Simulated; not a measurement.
All-electron atom: Es96+ in [He] 2s1 (the NIST ground configuration). All-electron calculation, non-relativistic Kohn-Sham, BLYP, spin-unpolarised, spherical densities, point nucleus; relativity is left out, which matters for an element this heavy; without spin polarisation the odd electron is poorly described. Program: a radial shooting solver on a logarithmic mesh with Libxc functionals.

Normalised radial functions P(r) = r R(r), r in bohr:

r,1s,2s
0.0006167,1.1391,0.3982
0.0007472,1.3624,0.4762
0.0009054,1.6252,0.5679
0.001088,1.9184,0.6700
0.001319,2.2721,0.7930
0.001598,2.6780,0.9336
0.001936,3.1380,1.0923
0.002346,3.6511,1.2679
0.002842,4.2117,1.4574
0.003417,4.7829,1.6465
0.00414,5.3952,1.8423
0.005016,5.9944,2.0215
0.006078,6.5394,2.1625
0.007364,6.9775,2.2363
0.008923,7.2477,2.2066
0.01073,7.2913,2.0424
0.013,7.0612,1.6888
0.01575,6.5226,1.1158
0.01908,5.6899,0.3116
0.02312,4.6313,-0.6963
0.02801,3.4661,-1.8247
0.03394,2.3435,-2.9277
0.0408,1.4354,-3.7819
0.04943,0.7444,-4.2706
0.0599,0.3228,-4.2185
0.07258,0.1126,-3.6338
0.08794,0.0302,-2.6921
0.1066,0.0059,-1.6782
0.1281,0.0009,-0.8829
0.1552,0.0001,-0.3577
0.188,0.0000,-0.1095

1s: eigenvalue -130506 eV, 0 radial nodes, <r> = 0.0152 bohr, 90 % of the charge inside 0.0270 bohr. 2s: eigenvalue -32086 eV, 1 radial node at r = 0.0203 bohr, <r> = 0.0614 bohr, 90 % of the charge inside 0.0934 bohr.

Run time: the run behind this took 0.03 s of wall time on one thread (processor not recorded).
